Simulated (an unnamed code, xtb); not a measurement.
One start, two levels: Ge(OH)4 (intended: SMILES [OH][Ge]([OH])([OH])[OH]), torsions set: O1-Ge2-O3-H7 = 120 deg, O1-Ge2-O4-H8 = 0 deg.

```xyz
9

O     -1.5480     0.1623    -0.4550
Ge     0.0769     0.2156     0.1156
O      0.2134     0.2069     1.8330
O      0.8891    -1.1897    -0.4655
O      0.7477     1.6898    -0.4579
H     -1.9869    -0.6846    -0.4077
H      0.7025    -0.5266     2.2026
H      0.3582    -1.7798    -0.9983
H      0.5473     1.9058    -1.3667
```
Charge 0, spin multiplicity 1.

With GFN2-xTB as run in xtb the first stationary point (minimum) lies 21.65 kJ/mol below the start; the intended bonds are there; point group S4.

Q: What does B3LYP (VWN5)/def2-TZVP, restricted in the unnamed code give from the same start?

A: The same connectivity: the first stationary point (minimum) lies 29.37 kJ/mol below the start; the intended bonds are there; point group S4.
Bonds (Å): O1–Ge2 1.767, O1–H6 0.964, Ge2–O3 1.767, Ge2–O4 1.767, Ge2–O5 1.767, O3–H7 0.964, O4–H8 0.964, O5–H9 0.964; angles (°): Ge2–O1–H6 112.3, O1–Ge2–O3 106.2, O1–Ge2–O4 116.4, O1–Ge2–O5 106.2, O3–Ge2–O4 106.1, O3–Ge2–O5 116.4, O4–Ge2–O5 106.1, Ge2–O3–H7 112.3, Ge2–O4–H8 112.3, Ge2–O5–H9 112.3.  Bonds are judged by distance (1.2 times the sum of covalent radii, 1.32 for bridging hydrogen, 1.5 where pieces are held stiffly; atoms across a flat four-ring of two O, N, S or halogen bridges, and doubly bridged s-block atoms, are not joined).
